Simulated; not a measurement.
Values are calculated unless marked as measured or tabulated.
Fractional charge and spin in the 7s shell of einsteinium: the spin-up occupation runs from 0 to 1 and the spin-down occupation from 0 to 1; the fullest corner is Es, [Rn] 5f(up 5.5, down 5.5) 7s(up 1, down 1). Level of theory: scalar-relativistic Kohn-Sham, PBEsol, spin-polarised, spherical densities, finite nucleus; Fermi nuclear charge, rms radius of each element as measured or else 0.836 A^(1/3) + 0.57 fm (a radial shooting solver on a logarithmic mesh with Libxc functionals). Energy (eV) minus the two flat planes that join the four corners (they meet along the diagonal where the two added fractions sum to one electron); zero is where a piecewise linear energy would lie.

down \ up,0,0.25,0.5,0.75,1
0,0.000,-0.526,-0.698,-0.522,0.000
0.25,-0.526,-0.636,-0.404,0.166,-0.463
0.5,-0.698,-0.404,0.222,-0.358,-0.613
0.75,-0.522,0.166,-0.358,-0.565,-0.457
1,0.000,-0.463,-0.613,-0.457,0.000

Corners above the fullest one (they belong to Es+ and the next ion): (up 1, down 0) 6.447 eV, (up 0, down 1) 6.447 eV, (up 0, down 0) 19.031 eV. With half an added electron in each spin the energy lies 0.222 eV from the planes, and with half an added electron in spin up alone -0.698 eV. The planes are only a guide here: the flat-plane condition holds for ground states with one frontier orbital, while other shells are open and held unpolarised.

Cost: 15 timed runs behind this took 0.75 to 0.93 s of wall time each (median 0.79 s), on one thread (processor not recorded).
